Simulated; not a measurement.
Nudged elastic band run: CH10S2Si3

input.yaml

```yaml
crystal:
  periodic: [false, false, false]
  atoms:
    - { symbol: Si, position_ang: [-1.233987, -1.523502, -0.829274] }
    - { symbol: C, position_ang: [-0.738559, -0.779383, 0.872351] }
    - { symbol: Si, position_ang: [1.082186, -0.240632, 1.011232] }
    - { symbol: S, position_ang: [2.474049, -1.986203, 1.006474] }
    - { symbol: S, position_ang: [1.645981, 1.077764, -0.725263] }
    - { symbol: Si, position_ang: [0.14348, 2.74502, -0.579983] }
    - { symbol: H, position_ang: [-0.150209, -2.437563, -1.332699] }
    - { symbol: H, position_ang: [-2.50117, -2.319426, -0.68091] }
    - { symbol: H, position_ang: [-1.456106, -0.43321, -1.835791] }
    - { symbol: H, position_ang: [-1.386799, 0.084378, 1.083318] }
    - { symbol: H, position_ang: [-0.924979, -1.524576, 1.659185] }
    - { symbol: H, position_ang: [1.377195, 0.444957, 2.314499] }
    - { symbol: H, position_ang: [2.154183, -2.468519, -0.245314] }
    - { symbol: H, position_ang: [0.155952, 3.328123, 0.805268] }
    - { symbol: H, position_ang: [0.577578, 3.759425, -1.588675] }
    - { symbol: H, position_ang: [-1.241594, 2.250948, -0.890319] }
basis:
  gaussian: { orbitals: "6-31G" }
hamiltonian:
  xc: r2scan
neb:
  order_check: false
  images: 9
  f_tol: 0.03
  max_iterations: 15
  final_atoms:
    - { symbol: Si, position_ang: [-1.16075525, -1.40561823, -0.93728392] }
    - { symbol: C, position_ang: [-0.66521803, -0.66219371, 0.76185445] }
    - { symbol: Si, position_ang: [1.11650316, -0.03083962, 0.91336986] }
    - { symbol: S, position_ang: [2.61874372, -1.67101723, 0.69382152] }
    - { symbol: S, position_ang: [1.46979169, 1.68395115, -0.58798608] }
    - { symbol: Si, position_ang: [-0.44686699, 3.33805195, -0.30814652] }
    - { symbol: H, position_ang: [-0.32610008, -2.6288537, -1.21969458] }
    - { symbol: H, position_ang: [-2.61081731, -1.78707325, -0.93508494] }
    - { symbol: H, position_ang: [-0.90177966, -0.40693559, -2.03278035] }
    - { symbol: H, position_ang: [-1.33124903, 0.18712376, 0.96919936] }
    - { symbol: H, position_ang: [-0.82119815, -1.41536649, 1.54770592] }
    - { symbol: H, position_ang: [1.47140424, 0.66664437, 2.18477409] }
    - { symbol: H, position_ang: [1.96827597, -2.38211902, -0.29390981] }
    - { symbol: H, position_ang: [-0.08946981, 3.29733559, 1.21459971] }
    - { symbol: H, position_ang: [1.13993789, 1.05421886, -1.76591293] }
    - { symbol: H, position_ang: [-1.45400135, 2.14029217, -0.16042679] }
  initial_path:
    images:
      - { positions_ang: [[-1.233987, -1.523502, -0.829274], [-0.738559, -0.779383, 0.872351], [1.082186, -0.240632, 1.011232], [2.474049, -1.986203, 1.006474], [1.645981, 1.077764, -0.725263], [0.14348, 2.74502, -0.579983], [-0.150209, -2.437563, -1.332699], [-2.50117, -2.319426, -0.68091], [-1.456106, -0.43321, -1.835791], [-1.386799, 0.084378, 1.083318], [-0.924979, -1.524576, 1.659185], [1.377195, 0.444957, 2.314499], [2.154183, -2.468519, -0.245314], [0.155952, 3.328123, 0.805268], [0.577578, 3.759425, -1.588675], [-1.241594, 2.250948, -0.890319]] }
      - { positions_ang: [[-1.22574165, -1.56329885, -0.85852253], [-0.74735738, -0.78904809, 0.8129491], [1.03722587, -0.2091524, 0.89627169], [2.47847327, -1.90018866, 0.85627905], [1.54258534, 1.12857499, -0.80727175], [0.14307125, 2.78832617, -0.48839843], [-0.17677306, -2.50528475, -1.33016777], [-2.50944753, -2.31085523, -0.70552142], [-1.4382757, -0.48943029, -1.88316986], [-1.41368967, 0.0561038, 1.03354737], [-0.90384161, -1.52729532, 1.61321555], [1.34381762, 0.47627437, 2.20141326], [2.16490531, -2.39501368, 0.09448308], [0.2988655, 3.32607479, 0.86836539], [0.62109299, 3.58269839, -1.60004119], [-1.23770954, 2.30911575, -0.65933253]] }
      - { positions_ang: [[-1.2174963, -1.60309569, -0.88777106], [-0.75615576, -0.79871317, 0.7535472], [0.99226575, -0.17767279, 0.78131137], [2.48289754, -1.81417432, 0.70608409], [1.43918967, 1.17938599, -0.88928051], [0.1426625, 2.83163234, -0.39681386], [-0.20333713, -2.57300651, -1.32763654], [-2.51772505, -2.30228446, -0.73013284], [-1.42044541, -0.54565059, -1.93054872], [-1.44058033, 0.02782961, 0.98377674], [-0.88270423, -1.53001463, 1.5672461], [1.31044025, 0.50759175, 2.08832751], [2.17562761, -2.32150836, 0.43428017], [0.441779, 3.32402657, 0.93146277], [0.66460798, 3.40597178, -1.61140738], [-1.23382509, 2.36728349, -0.42834606]] }
      - { positions_ang: [[-1.20925095, -1.64289254, -0.91701959], [-0.76495413, -0.80837826, 0.6941453], [0.94730562, -0.14619319, 0.66635106], [2.4873218, -1.72815998, 0.55588914], [1.33579401, 1.23019698, -0.97128926], [0.14225375, 2.87493851, -0.30522929], [-0.22990119, -2.64072826, -1.32510531], [-2.52600258, -2.2937137, -0.75474426], [-1.40261511, -0.60187088, -1.97792758], [-1.467471, -0.00044459, 0.93400611], [-0.86156684, -1.53273395, 1.52127665], [1.27706287, 0.53890912, 1.97524177], [2.18634992, -2.24800303, 0.77407725], [0.58469249, 3.32197836, 0.99456016], [0.70812296, 3.22924517, -1.62277357], [-1.22994063, 2.42545124, -0.19735959]] }
      - { positions_ang: [[-1.2010056, -1.68268938, -0.94626812], [-0.77375251, -0.81804334, 0.6347434], [0.90234549, -0.11471358, 0.55139074], [2.49174607, -1.64214564, 0.40569418], [1.23239834, 1.28100798, -1.05329801], [0.141845, 2.91824469, -0.21364472], [-0.25646525, -2.70845001, -1.32257408], [-2.5342801, -2.28514293, -0.77935568], [-1.38478481, -0.65809118, -2.02530644], [-1.49436166, -0.02871878, 0.88423548], [-0.84042945, -1.53545327, 1.4753072], [1.24368549, 0.57022649, 1.86215603], [2.19707222, -2.17449771, 1.11387434], [0.72760599, 3.31993014, 1.05765755], [0.75163795, 3.05251856, -1.63413976], [-1.22605617, 2.48361898, 0.03362688]] }
      - { positions_ang: [[-1.19276024, -1.72248623, -0.97551665], [-0.78255089, -0.82770843, 0.57534151], [0.85738537, -0.08323398, 0.43643043], [2.49617034, -1.5561313, 0.25549923], [1.12900268, 1.33181897, -1.13530676], [0.14143625, 2.96155086, -0.12206015], [-0.28302931, -2.77617177, -1.32004285], [-2.54255763, -2.27657216, -0.8039671], [-1.36695452, -0.71431147, -2.0726853], [-1.52125233, -0.05699298, 0.83446485], [-0.81929206, -1.53817258, 1.42933775], [1.21030812, 0.60154387, 1.74907029], [2.20779453, -2.10099239, 1.45367142], [0.87051949, 3.31788193, 1.12075494], [0.79515294, 2.87579194, -1.64550595], [-1.22217172, 2.54178673, 0.26461335]] }
      - { positions_ang: [[-1.18635924, -1.65911263, -0.9678701], [-0.75908432, -0.79460549, 0.61264409], [0.90920893, -0.07275511, 0.53181831], [2.52068502, -1.57910849, 0.34316369], [1.19716048, 1.40224541, -1.02584263], [0.0237756, 3.03685108, -0.15927742], [-0.29164347, -2.74670815, -1.2999732], [-2.55620957, -2.17867238, -0.83019067], [-1.27391955, -0.6528363, -2.06470431], [-1.48325167, -0.00816963, 0.86141175], [-0.81967328, -1.51361136, 1.45301138], [1.26252734, 0.61456397, 1.83621105], [2.15989082, -2.15721772, 1.10415518], [0.67852163, 3.31377266, 1.13952389], [0.86410993, 2.51147733, -1.66958734], [-1.26853764, 2.46148781, 0.17960532]] }
      - { positions_ang: [[-1.17995825, -1.59573903, -0.96022356], [-0.73561775, -0.76150254, 0.64994668], [0.96103249, -0.06227623, 0.6272062], [2.54519969, -1.60208567, 0.43082815], [1.26531828, 1.47267184, -0.91637849], [-0.09388505, 3.11215129, -0.1964947], [-0.30025762, -2.71724454, -1.27990354], [-2.5698615, -2.0807726, -0.85641424], [-1.18088457, -0.59136112, -2.05672332], [-1.44525101, 0.04065372, 0.88835865], [-0.8200545, -1.48905015, 1.47668502], [1.31474657, 0.62758407, 1.92335181], [2.11198711, -2.21344304, 0.75463893], [0.48652377, 3.30966339, 1.15829285], [0.93306692, 2.14716271, -1.69366874], [-1.31490357, 2.3811889, 0.09459729]] }
      - { positions_ang: [[-1.17355725, -1.53236543, -0.95257701], [-0.71215118, -0.7283996, 0.68724927], [1.01285605, -0.05179736, 0.72259409], [2.56971437, -1.62506286, 0.51849261], [1.33347609, 1.54309828, -0.80691435], [-0.2115457, 3.18745151, -0.23371197], [-0.30887177, -2.68778093, -1.25983389], [-2.58351344, -1.98287281, -0.8826378], [-1.0878496, -0.52988594, -2.04874233], [-1.40725035, 0.08947706, 0.91530556], [-0.82043571, -1.46448893, 1.50035865], [1.36696579, 0.64060417, 2.01049257], [2.06408339, -2.26966837, 0.40512268], [0.29452591, 3.30555413, 1.1770618], [1.00202391, 1.78284809, -1.71775014], [-1.3612695, 2.30088999, 0.00958927]] }
      - { positions_ang: [[-1.16715625, -1.46899183, -0.94493046], [-0.68868461, -0.69529666, 0.72455186], [1.0646796, -0.04131849, 0.81798198], [2.59422905, -1.64804005, 0.60615706], [1.40163389, 1.61352471, -0.69745022], [-0.32920634, 3.26275173, -0.27092924], [-0.31748593, -2.65831732, -1.23976423], [-2.59716538, -1.88497303, -0.90886137], [-0.99481463, -0.46841077, -2.04076134], [-1.36924969, 0.13830041, 0.94225246], [-0.82081693, -1.43992771, 1.52403228], [1.41918502, 0.65362427, 2.09763333], [2.01617968, -2.3258937, 0.05560644], [0.10252805, 3.30144486, 1.19583076], [1.0709809, 1.41853348, -1.74183153], [-1.40763542, 2.22059108, -0.07541876]] }
      - { positions_ang: [[-1.16075525, -1.40561823, -0.93728392], [-0.66521803, -0.66219371, 0.76185445], [1.11650316, -0.03083962, 0.91336986], [2.61874372, -1.67101723, 0.69382152], [1.46979169, 1.68395115, -0.58798608], [-0.44686699, 3.33805195, -0.30814652], [-0.32610008, -2.6288537, -1.21969458], [-2.61081731, -1.78707325, -0.93508494], [-0.90177966, -0.40693559, -2.03278035], [-1.33124903, 0.18712376, 0.96919936], [-0.82119815, -1.41536649, 1.54770592], [1.47140424, 0.66664437, 2.18477409], [1.96827597, -2.38211902, -0.29390981], [-0.08946981, 3.29733559, 1.21459971], [1.13993789, 1.05421886, -1.76591293], [-1.45400135, 2.14029217, -0.16042679]] }
```

Launched with:

```bash
$ dft run input.yaml --threads 2 --pin off --max-ram 3072MiB --backend cpu --events-out ev --progress --plain --runs-dir out
```

Output, in part (warnings, iteration lines):

```
NEB end point (image 0): max|allowed force component| = 1.175e-2 eV/Å (the criterion of neb.relax_end_points is 1.000e-2)
NEB end point (image 10): max|allowed force component| = 1.488e-2 eV/Å (the criterion of neb.relax_end_points is 1.000e-2)
NEB iter   1: max|band force component| = 1.427e2 eV/Å  barrier→ = 32.7256 eV  barrier← = 30.7120 eV  Δτ_max = 0.2000 Å  (280 SCF iters)
NEB iter   2: max|band force component| = 6.629e1 eV/Å  barrier→ = 15.4719 eV  barrier← = 13.4583 eV  Δτ_max = 0.2000 Å  (280 SCF iters)
NEB iter   3: max|band force component| = 3.108e1 eV/Å  barrier→ = 6.5406 eV  barrier← = 4.5271 eV  Δτ_max = 0.2000 Å  (261 SCF iters)
NEB iter   4: max|band force component| = 1.526e1 eV/Å  barrier→ = 2.9639 eV  barrier← = 0.9504 eV  Δτ_max = 0.2000 Å  (257 SCF iters)
NEB iter   5: max|band force component| = 7.084e0 eV/Å  barrier→ = 2.7621 eV  barrier← = 0.7485 eV  Δτ_max = 0.2000 Å  (246 SCF iters)
NEB iter   6: max|band force component| = 3.043e0 eV/Å  barrier→ = 2.6547 eV  barrier← = 0.6411 eV  Δτ_max = 0.2000 Å  (244 SCF iters)
NEB iter   7: max|band force component| = 2.062e0 eV/Å  barrier→ = 2.7482 eV  barrier← = 0.7347 eV  Δτ_max = 0.2000 Å  (246 SCF iters)
NEB iter   8: max|band force component| = 1.106e0 eV/Å  barrier→ = 2.5642 eV  barrier← = 0.5507 eV  Δτ_max = 0.1999 Å  (249 SCF iters)
NEB iter   9: max|band force component| = 6.083e-1 eV/Å  barrier→ = 2.4759 eV  barrier← = 0.4624 eV  Δτ_max = 0.1975 Å  (247 SCF iters)
NEB iter  10: max|band force component| = 1.617e0 eV/Å  barrier→ = 2.4080 eV  barrier← = 0.3945 eV  CI = image 6  Δτ_max = 0.2000 Å  (241 SCF iters)
NEB iter  11: max|band force component| = 1.101e0 eV/Å  barrier→ = 2.5936 eV  barrier← = 0.5800 eV  CI = image 6  Δτ_max = 0.2000 Å  (245 SCF iters)
NEB iter  12: max|band force component| = 9.779e-1 eV/Å  barrier→ = 2.7835 eV  barrier← = 0.7699 eV  CI = image 6  Δτ_max = 0.2000 Å  (248 SCF iters)
NEB iter  13: max|band force component| = 9.219e-1 eV/Å  barrier→ = 2.7585 eV  barrier← = 0.7449 eV  CI = image 6  Δτ_max = 0.2000 Å  (238 SCF iters)
NEB iter  14: max|band force component| = 3.656e-1 eV/Å  barrier→ = 2.6781 eV  barrier← = 0.6646 eV  CI = image 6  Δτ_max = 0.1994 Å  (241 SCF iters)
NEB iter  15: max|band force component| = 2.697e-1 eV/Å  barrier→ = 2.6478 eV  barrier← = 0.6342 eV  CI = image 6  Δτ_max = 0.1994 Å  (239 SCF iters)
Error: NEB band did not converge after 15 iterations: max|band force component| = 2.70e-1 eV/Å (threshold 3.0e-2); raise `neb.max_iterations` in a new run, which can start from the last band evaluated (`neb.initial_path`, with `crystal.atoms` and `neb.final_atoms` set to its first and last images), …
```

It did not converge within its limit. The band didn't meet its force threshold, so its energies are provisional: the largest band force was still 0.27 eV/Å, and over the last iterations the top moved between 2.65 and 2.76 eV. The orbitals stay closed-shell, which can raise the energy where a bond breaks towards radicals; this wasn't checked here. Limits of this set-up: no polarisation functions.

Final band (atoms are numbered from 1 in the order of the input):

| image | path coordinate (Å) | energy (eV) | Si6–H15 (Å) | S5–H15 (Å) |
| --- | --- | --- | --- | --- |
| 0 | 0.00 | 0.00 | 1.49 | 3.01 |
| 1 | 1.04 | 0.01 | 1.49 | 3.02 |
| 2 | 2.08 | 0.08 | 1.49 | 3.04 |
| 3 | 3.12 | 0.13 | 1.49 | 3.03 |
| 4 | 4.17 | 0.16 | 1.49 | 3.04 |
| 5 | 5.21 | 0.79 | 1.49 | 2.53 |
| 6 | 6.25 | 2.65 | 1.87 | 1.55 |
| 7 | 7.33 | 2.16 | 3.00 | 1.36 |
| 8 | 8.41 | 2.08 | 3.17 | 1.37 |
| 9 | 9.50 | 2.02 | 3.15 | 1.38 |
| 10 | 10.58 | 2.01 | 3.14 | 1.38 |

The run took 19 min on 2 threads of Arm Neoverse V1, with other jobs on the host, peak memory 0.21 GiB.
